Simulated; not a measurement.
Input (RI-MP2/aug-cc-pVQZ): A basis named .json is the Basis Set Exchange file of that set.

Input:
```yaml
crystal:
  periodic: [false, false, false]
  atoms:
    - {symbol: Ge, position_ang: [-0.00117794, -0.00066181, 0.04572453]}
    - {symbol: H, position_ang: [-0.00593603, -1.32670919, -0.75158690]}
    - {symbol: H, position_ang: [0.04363002, 1.34788725, -0.71159804]}
basis:
  gaussian:
    orbitals: aug-cc-pVQZ
    fitting: {mean_field: def2-universal-jkfit, correlation: aug-cc-pVQZ-RIFIT.json}
total_charge: -1
magnetization: {spin_polarized: true, initial_magnetization: 1}
correlation: {method: mp2, electrons: outside_noble_gas}
```

Output:

```
WARN dft: RAYON_NUM_THREADS=1 ignored (pool sized by the plan → 1); use --threads N
Functional definition: HF
integrals: 0.11 GiB planned
302 factors; integrals over basis functions are off by at most 6.1e0 eV
422 factors; integrals over basis functions are off by at most 1.4e2 eV
mean field: 0.42 GiB planned
mean field evaluation 1: about -56504.1528 eV, gradient 1.0e1 eV
mean field evaluation 2: about -56504.9638 eV, gradient 6.1e0 eV
mean field evaluation 4: about -56505.1271 eV, gradient 6.0e-1 eV
mean field evaluation 8: about -56504.1866 eV, gradient 5.0e0 eV
mean field evaluation 16: about -56502.4970 eV, gradient 4.2e0 eV
mean field evaluation 32: about -56503.1828 eV, gradient 3.1e-1 eV
mean field -56505.14206152 eV, -2076.5256701999 hartree, gradient 3.4e-6 eV, S^2 0.771120; 6 other end points of the search recorded, 0 dependent functions left out
14 core orbitals not correlated
reference -56505.14206152 eV, -2076.5256701999 hartree; 4, 3 occupied and 167, 168 virtual orbitals, 422 factors
second order -3.46293023 eV of doubles, -0.00000000 eV of singles
Total energy: -56508.60499175 eV, -2076.6529305385 hartree
```
